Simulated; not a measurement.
Fr III, configuration [Hg] 6p5.

Method: scalar-relativistic Kohn-Sham, LDA (Slater exchange, Perdew-Wang correlation), spin-polarised, spherical densities, finite nucleus; open shells are filled with parallel spins first (spin-orbit coupling, left out, can overturn this in heavy ions); Fermi nuclear charge, rms radius 5.6951 fm; hard spherical wall at 5 bohr; computed with a radial shooting solver on a logarithmic mesh with Libxc functionals.

Energy parts (Ry):
| part | energy |
|---|---|
| total | -48469.8935 |
| kinetic | 55738.0984 |
| electron-nucleus | -121627.4032 |
| Hartree | 18249.2075 |
| exchange-correlation | -829.7962 |

Orbitals (lengths in bohr, moments of r in powers of bohr; <r^-3> diverges for s and p1/2; r(max) is where P^2 peaks):
| orbital | occ. | eigenvalue (Ry) | <r^-3> | <r^2> | <r^4> | r(max) |
|---|---|---|---|---|---|---|
| 1s up | 1 | -7441.582 | - | 0.0003060 | 2.630e-07 | 0.008963 |
| 1s down | 1 | -7441.580 | - | 0.0003060 | 2.630e-07 | 0.008963 |
| 2s up | 1 | -1362.567 | - | 0.004605 | 0.00003698 | 0.05257 |
| 2s down | 1 | -1362.566 | - | 0.004605 | 0.00003698 | 0.05257 |
| 2p up | 3 | -1153.058 | 37560 | 0.004007 | 0.00003197 | 0.04427 |
| 2p down | 3 | -1153.056 | 37560 | 0.004007 | 0.00003197 | 0.04427 |
| 3s up | 1 | -336.9712 | - | 0.02953 | 0.001314 | 0.1484 |
| 3s down | 1 | -336.9698 | - | 0.02953 | 0.001314 | 0.1484 |
| 3p up | 3 | -277.8962 | 8911 | 0.03105 | 0.001508 | 0.1498 |
| 3p down | 3 | -277.8946 | 8911 | 0.03105 | 0.001508 | 0.1498 |
| 3d up | 5 | -221.9551 | 1039 | 0.02576 | 0.001159 | 0.1221 |
| 3d down | 5 | -221.9536 | 1039 | 0.02576 | 0.001159 | 0.1221 |
| 4s up | 1 | -82.33612 | - | 0.1386 | 0.02756 | 0.3318 |
| 4s down | 1 | -82.33391 | - | 0.1386 | 0.02756 | 0.3318 |
| 4p up | 3 | -62.98565 | 2271 | 0.1600 | 0.03750 | 0.3521 |
| 4p down | 3 | -62.98326 | 2271 | 0.1600 | 0.03750 | 0.3521 |
| 4d up | 5 | -41.96633 | 237.8 | 0.1766 | 0.04848 | 0.3562 |
| 4d down | 5 | -41.96373 | 237.9 | 0.1766 | 0.04848 | 0.3562 |
| 4f up | 7 | -19.13246 | 51.13 | 0.1864 | 0.06423 | 0.3138 |
| 4f down | 7 | -19.12970 | 51.13 | 0.1863 | 0.06421 | 0.3138 |
| 5s up | 1 | -17.45017 | - | 0.6282 | 0.5587 | 0.7034 |
| 5s down | 1 | -17.44432 | - | 0.6281 | 0.5584 | 0.7034 |
| 5p up | 3 | -11.70950 | 488.9 | 0.8067 | 0.9434 | 0.7820 |
| 5p down | 3 | -11.70291 | 489.1 | 0.8061 | 0.9414 | 0.7820 |
| 5d up | 5 | -5.39599 | 38.54 | 1.220 | 2.330 | 0.9074 |
| 5d down | 5 | -5.38419 | 38.65 | 1.216 | 2.310 | 0.9071 |
| 5f up | 0 | -0.44481 | 1.808 | 5.169 | 42.88 | 1.637 |
| 5f down | 0 | -0.40932 | 1.832 | 5.177 | 43.18 | 1.614 |
| 6s up | 1 | -3.23209 | - | 3.352 | 16.12 | 1.570 |
| 6s down | 1 | -3.19165 | - | 3.345 | 16.08 | 1.566 |
| 6p up | 3 | -1.97307 | 70.03 | 4.958 | 34.57 | 1.897 |
| 6p down | 2 | -1.92914 | 70.01 | 4.974 | 34.87 | 1.896 |
| 6d up | 0 | -0.69780 | 4.678 | 8.029 | 82.63 | 2.627 |
| 6d down | 0 | -0.66221 | 4.575 | 8.091 | 83.78 | 2.641 |
| 7s up | 0 | -0.56016 | - | 10.07 | 125.9 | 3.262 |
| 7s down | 0 | -0.53643 | - | 10.11 | 126.7 | 3.269 |

The highest occupied level is 6p down at -26.247 eV. The electron density at the nucleus is 4.44e+06 e/bohr^3 (large components only). Summed over all electrons, <r^2> = 55.94 bohr^2, which gives a Langevin (diamagnetic) susceptibility term of -44.3 x 10^-6 cm^3/mol. The pressure on the wall is 4.84 GPa. The density falls to 0.001 e/bohr^3 at r = 3.90 bohr. Spin moment in Bohr magnetons: 1. The spin density at the nucleus is -5.774 e/bohr^3 (1s -0.649, 2s 0.177, 3s 0.142, 4s -0.024, 5s -0.116, 6s -5.304).

Timing: the calculation behind this took 0.31 s on one thread (processor not recorded).
